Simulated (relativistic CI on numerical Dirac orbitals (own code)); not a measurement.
Calculated levels, Es40+

Computed by Dirac-Coulomb-Breit CI, KLI orbitals optimised for each configuration, QED by a radiative potential, unscaled Slater integrals (own radial code, finite nucleus).

CI space (outside the closed core [Ar] 3d10): 4s²4p⁶4d¹⁰4f¹³, 4s²4p⁶4d⁹4f¹⁴, 4s²4p⁶4d¹⁰4f¹²5s, 4s²4p⁶4d¹⁰4f¹¹5s², 4s²4p⁶4d¹⁰4f¹²5p, 4s²4p⁵4d¹⁰4f¹⁴, 4s²4p⁶4d¹⁰4f¹¹5s5p, 4s²4p⁶4d¹⁰4f¹²5d, 4s²4p⁶4d¹⁰4f¹¹5p², 4s²4p⁶4d¹⁰4f¹¹5s5d, 4s²4p⁶4d⁹4f¹³5s, 4s²4p⁶4d⁹4f¹²5s², 4s4p⁶4d¹⁰4f¹⁴, 4s²4p⁶4d¹⁰4f¹¹5p5d, 4s²4p⁶4d¹⁰4f¹²5f, 4s²4p⁶4d⁸4f¹⁴5s, 4s²4p⁶4d⁹4f¹²5s5p, 4s²4p⁶4d⁹4f¹³5p, 4s²4p⁶4d¹⁰4f¹²6s, 4s²4p⁶4d¹⁰4f¹¹5d², 4s²4p⁶4d¹⁰4f¹²5g, 4s²4p⁶4d⁸4f¹⁴5p, 4s²4p⁶4d⁹4f¹²5p², 4s²4p⁶4d¹⁰4f¹²6p, 4s²4p⁶4d⁸4f¹³5s², 4s²4p⁶4d⁹4f¹³5d, 4s²4p⁵4d¹⁰4f¹²5s², 4s²4p⁶4d¹⁰4f¹²6d, 4s²4p⁶4d⁸4f¹⁴5d, 4s²4p⁵4d¹⁰4f¹³5s, 4s²4p⁵4d⁹4f¹⁴5s, 4s²4p⁶4d¹⁰4f¹²7s, 4s²4p⁶4d⁹4f¹³6s, 4p⁶4d¹⁰4f¹⁴5s. Levels of other configurations are missing.

The lowest level is 4s²4p⁶4d¹⁰4f¹³ ²F°7/2, with 100 % of that term; Hund's rules for 4s²4p⁶4d¹⁰4f¹³ give ²F° with J = 7/2, in agreement.

| No. | Configuration | Term | J | E (cm⁻¹) | % | Next component (%) | jj configuration (%) |
| --- | --- | --- | --- | --- | --- | --- | --- |
| 1 | 4s²4p⁶4d¹⁰4f¹³ | ²F° | 7/2 | 0 | 100 |  | 4f7/2^7 (100) |
| 2 | 4s²4p⁶4d¹⁰4f¹³ | ²F° | 5/2 | 147610 | 100 |  | 4f5/2^5 4f7/2^8 (100) |
| 3 | 4f¹²(3H)5s | ⁴H | 13/2 | 2124417 | 95 | 5 ²I | 4f7/2^6 5s (98) |
| 4 | 4f¹²(3H)5s | ²H | 11/2 | 2138749 | 61 | 33 ⁴H | 4f7/2^6 5s (97) |
| 5 | 4f¹²(3F)5s | ⁴F | 9/2 | 2140810 | 63 | 34 ²G | 4f7/2^6 5s (100) |
| 6 | 4f¹²(3F)5s | ²F | 7/2 | 2149864 | 39 | 38 ²G | 4f7/2^6 5s (99) |
| 7 | 4f¹²(1D)5s | ²D | 5/2 | 2195969 | 52 | 27 ⁴P | 4f7/2^6 5s (98) |
| 8 | 4f¹²(1D)5s | ²D | 3/2 | 2197943 | 53 | 25 ⁴F | 4f7/2^6 5s (96) |
| 9 | 4f¹²(3H)5s | ⁴H | 9/2 | 2272304 | 74 | 20 ²H | 4f5/2^5 4f7/2^7 5s (99) |
| 10 | 4f¹²(3H)5s | ⁴H | 11/2 | 2272657 | 66 | 34 ²H | 4f5/2^5 4f7/2^7 5s (99) |
| 11 | 4f¹²(3P)5s | ⁴P | 1/2 | 2280477 | 48 | 37 ²S | 4f7/2^6 5s (95) |
| 12 | 4f¹²(3F)5s | ⁴F | 7/2 | 2286417 | 62 | 21 ²G | 4f5/2^5 4f7/2^7 5s (99) |
| 13 | 4f¹²(1G)5s | ²G | 9/2 | 2291038 | 38 | 31 ²H | 4f5/2^5 4f7/2^7 5s (100) |
| 14 | 4f¹²(3F)5s | ⁴F | 5/2 | 2296194 | 65 | 33 ²F | 4f5/2^5 4f7/2^7 5s (99) |
| 15 | 4f¹²(3F)5s | ²F | 7/2 | 2298619 | 57 | 19 ⁴F | 4f5/2^5 4f7/2^7 5s (99) |
| 16 | 4f¹²(3P)5s | ⁴P | 5/2 | 2340440 | 56 | 33 ²F | 4f5/2^5 4f7/2^7 5s (96) |
| 17 | 4f¹²(3F)5s | ⁴F | 3/2 | 2343457 | 40 | 33 ²P | 4f5/2^5 4f7/2^7 5s (91) |
| 18 | 4f¹²(1I)5s | ²I | 13/2 | 2355225 | 95 | 5 ⁴H | 4f5/2^5 4f7/2^7 5s (98) |
| 19 | 4f¹²(1I)5s | ²I | 11/2 | 2356072 | 94 | 5 ²H | 4f5/2^5 4f7/2^7 5s (98) |
| 20 | 4f¹²(3P)5s | ⁴P | 3/2 | 2371439 | 66 | 31 ²P | 4f5/2^5 4f7/2^7 5s (99) |
| 21 | 4f¹²(3P)5s | ²P | 1/2 | 2381831 | 71 | 29 ⁴P | 4f5/2^5 4f7/2^7 5s (99) |
| 22 | 4f¹²(3H)5s | ⁴H | 7/2 | 2424949 | 66 | 29 ²G | 4f5/2^4 4f7/2^8 5s (99) |
| 23 | 4f¹²(3H)5s | ²H | 9/2 | 2434064 | 47 | 26 ²G | 4f5/2^4 4f7/2^8 5s (99) |
| 24 | 4f¹²(1D)5s | ²D | 3/2 | 2476031 | 46 | 33 ⁴F | 4f5/2^4 4f7/2^8 5s (94) |
| 25 | 4f¹²(1D)5s | ²D | 5/2 | 2477271 | 45 | 24 ²F | 4f5/2^4 4f7/2^8 5s (97) |
| 26 | 4f¹²(1S)5s | ²S | 1/2 | 2589039 | 63 | 23 ⁴P | 4f5/2^4 4f7/2^8 5s (96) |
| 27 | 4f¹²(3H)5p | ⁴G° | 11/2 | 2806282 | 57 | 21 ²H° | 4f7/2^6 5p1/2 (98) |
| 28 | 4f¹²(3H)5p | ²I° | 13/2 | 2815490 | 43 | 27 ⁴I° | 4f7/2^6 5p1/2 (98) |
| 29 | 4f¹²(1G)5p | ²F° | 7/2 | 2822042 | 32 | 32 ⁴D° | 4f7/2^6 5p1/2 (100) |
| 30 | 4f¹²(3F)5p | ²G° | 9/2 | 2828392 | 36 | 27 ²H° | 4f7/2^6 5p1/2 (100) |

Energies count from the lowest computed level; ° marks odd parity. Percentages are summed over parent terms; the parents shown are those of the largest component, closed shells are left out there. Filled j subshells are mostly left out of the jj labels.

The mean weight of the leading LS term, summed over parents, in these 30 levels is 61 %, and that of the leading jj configuration (from the same eigenvectors) 98 %, so jj coupling describes them better and the LS labels are nominal.

At this charge energies of transitions that change n are usually good to better than 1 %, and those within a shell (Δn = 0) to a few per cent.

LS names give the leading component of a level, which can be under half, so a name can repeat, a term be missing and a line seem to break the LS rules.

Timing: the run behind this took 25 s on one thread (processor not recorded).
